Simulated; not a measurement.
Species: Pm III. Configuration: [Xe] 4f5.

All-electron calculation, scalar-relativistic Kohn-Sham, OLYP, spin-polarised, spherical densities, finite nucleus; open shells are filled with parallel spins first (spin-orbit coupling, left out, can overturn this in heavy ions); Fermi nuclear charge, rms radius 4.962 fm. Program: a radial shooting solver on a logarithmic mesh with Libxc functionals.

Energy parts (eV):
| part | energy |
|---|---|
| total | -272746.20 |
| kinetic | 290874.10 |
| electron-nucleus | -662397.00 |
| Hartree | 105101.54 |
| exchange-correlation | -6324.84 |

Orbitals (lengths in bohr, moments of r in powers of bohr):
orbital,occ.,eigenvalue (eV),<1/r>
1s up,1,-45026.23,67.40
1s down,1,-45026.23,67.40
2s up,1,-7336.411,15.59
2s down,1,-7336.382,15.59
2p up,3,-6554.424,14.67
2p down,3,-6554.405,14.67
3s up,1,-1610.821,5.694
3s down,1,-1609.217,5.699
3p up,3,-1365.210,5.375
3p down,3,-1363.606,5.380
3d up,5,-1028.693,5.103
3d down,5,-1027.463,5.108
4s up,1,-331.9610,2.387
4s down,1,-327.9685,2.387
4p up,3,-251.3515,2.198
4p down,3,-247.3374,2.199
4d up,5,-137.5377,1.925
4d down,5,-133.4484,1.925
5s up,1,-56.0548,0.9266
5s down,1,-53.4819,0.9078
5p up,3,-36.4757,0.7859
5p down,3,-34.5998,0.7645
4f up,5,-16.6113,1.332
4f down,0,-13.0007,1.278

The highest occupied level is 4f up at -16.611 eV. Summed over all electrons, <r^2> = 40.98 bohr^2, which gives a Langevin (diamagnetic) susceptibility term of -32.5 x 10^-6 cm^3/mol. Spin moment in Bohr magnetons: 5. The density falls to 0.001 e/bohr^3 at r = 3.55 bohr.

Run time: the run behind this took 0.25 s (wall time) on one thread (processor not recorded).
